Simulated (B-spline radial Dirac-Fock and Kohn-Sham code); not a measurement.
**Binding energies of Ac¹³⁺**

System: Ac¹³⁺, configuration [Xe] 4f14 5d8; nuclear rms radius 5.6697 fm (A = 227).

Calculated with a radial atomic solver, using Dirac-Fock ΔSCF + Breit + QED. The model has no electron correlation. Energies are counted from the vacuum level. Subshells whose hole state is unreliable or did not converge are left out.

All terms are in eV, carry their sign (relaxation lowers the binding energy) and add up to the binding energy; ⟨r⟩ is the mean radius of the orbital in the initial state.

```csv
subshell,−ε (Koopmans),relaxation,Gaunt,retardation,self-energy,vacuum polarisation,binding energy,⟨r⟩ (bohr)
1s,107729.2,-94.99,-472.95,45.38,-298.78,71.18,106979.0,0.014
2s,20220.7,-54.45,-56.43,4.31,-47.75,10.90,20077.2,0.059
2p1/2,19456.0,-60.00,-95.60,9.40,-3.42,1.11,19307.4,0.048
2p3/2,16201.8,-54.57,-61.64,14.39,-4.29,-0.33,16095.3,0.058
3s,5278.5,-28.16,-10.98,0.82,-11.21,2.53,5231.5,0.154
3p1/2,4932.8,-29.64,-18.75,1.53,-1.09,0.29,4885.1,0.146
3p3/2,4181.4,-26.68,-11.65,2.87,-1.13,-0.10,4144.7,0.163
4s,1509.5,-9.94,-2.49,0.19,-2.95,0.67,1495.0,0.337
4p1/2,1354.4,-10.05,-4.32,0.35,-0.24,0.07,1340.2,0.336
4p3/2,1159.1,-8.55,-2.43,0.68,-0.25,-0.03,1148.5,0.370
4f5/2,544.0,-8.90,0.08,-0.08,0.17,-0.02,535.3,0.373
4f7/2,534.9,-8.66,0.34,-0.07,0.14,-0.02,526.7,0.379
5s,490.2,-1.77,-0.57,0.04,-0.72,0.16,487.3,0.711
5p1/2,428.1,-1.65,-0.94,0.07,-0.05,0.02,425.6,0.739
5p3/2,382.3,-1.29,-0.50,0.15,-0.05,-0.01,380.6,0.806
5d,284.4,-0.98,-0.13,0.02,0.04,-0.01,283.4,0.911
```

For the deepest level, K (1s), the Breit terms make up -0.400 % of the binding energy, QED -0.213 % and orbital relaxation -0.089 %.

Spin-orbit splittings: 2p 3212.1 eV, 3p 740.4 eV, 4p 191.7 eV, 4f 8.64 eV, 5p 44.93 eV.

Going to the tabulated ground configuration of the next ion removes an electron from O4,5 (5d), computed at 283.4 eV. NIST lists 279 ± 3 eV as the ionisation energy of this species (theoretical), -4.38 eV from the computed value. Where a p, d or f shell is open in either ion the computed value averages over both j values and all terms, while the table refers to the lowest levels; that difference holds spin-orbit splitting (largest in heavy or highly charged ions), term energies where several electrons share open shells, and correlation, and it can reach 10 % or more.
